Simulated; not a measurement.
The barium ion Ba2+, configuration [Kr] 4d10 5s2 5p5 6s1 (not the ground configuration). Method: Dirac Kohn-Sham, BLYP, spin-unpolarised, spherical densities, point nucleus; open shells fill j = l - 1/2 first; computed with a radial shooting solver on a logarithmic mesh with Libxc functionals.

Normalised radial functions P(r) = r R(r) (large component), r in bohr:

r           5s1/2    6s1/2
0.004691   0.1022   0.0432
0.006358   0.1207   0.0511
0.008548   0.1358   0.0574
0.01158    0.1428   0.0604
0.0157     0.1332   0.0563
0.02111    0.0986   0.0417
0.02861    0.0299   0.0126
0.03877   -0.0697  -0.0295
0.05213   -0.1725  -0.0730
0.07065   -0.2304  -0.0974
0.09574   -0.1712  -0.0721
0.1287     0.0227   0.0101
0.1745     0.2641   0.1120
0.2364     0.3247   0.1362
0.3179     0.0582   0.0211
0.4308    -0.3705  -0.1593
0.5792    -0.4838  -0.1956
0.785     -0.0338   0.0137
1.064      0.6332   0.2821
1.43       0.9369   0.2979
1.939      0.7365  -0.0300
2.627      0.3431  -0.4517
3.532      0.0956  -0.6164
4.787      0.0132  -0.4495
6.488      0.0007  -0.1801
8.723      0.0000  -0.0374
11.82      0.0000  -0.0031

5s1/2: eigenvalue -49.994 eV, 4 radial nodes at r = 0.0316, 0.125, 0.331, 0.797 bohr, <r> = 1.61 bohr, 90 % of the charge inside 2.31 bohr. 6s1/2: eigenvalue -14.210 eV, 5 radial nodes at r = 0.0316, 0.125, 0.329, 0.774, 1.90 bohr, <r> = 3.78 bohr, 90 % of the charge inside 5.37 bohr.

The calculation behind this took 0.18 s on one thread (processor not recorded).
